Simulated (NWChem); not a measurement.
```json
[
 {"": "A", "SMILES": "[S]=[Cd]", "formula": "CdS", "geometry optimised at": "PBE-D3(BJ)/def2-SVP"},
 {"": "B", "SMILES": "[F][Y]([F])[F]", "formula": "YF3", "geometry optimised at": "PBE-D3(BJ)/def2-SVP"},
 {"": "C", "SMILES": "[Cl][GeH]([Cl])[Br]", "formula": "GeHBrCl2", "geometry optimised at": "PBE0/def2-SVP"},
 {"": "D", "SMILES": "[O]=[Sn]", "formula": "SnO, singlet", "geometry optimised at": "PBE0/def2-SVP"}
]
```

Q: Rank by vertical ionisation energy (ΔSCF), lowest first, as NWChem gives it at PBE/def2-SVP; def2 core potentials past Kr.

A: A (8.35 eV), D (9.89 eV), C (10.41 eV), B (11.89 eV)
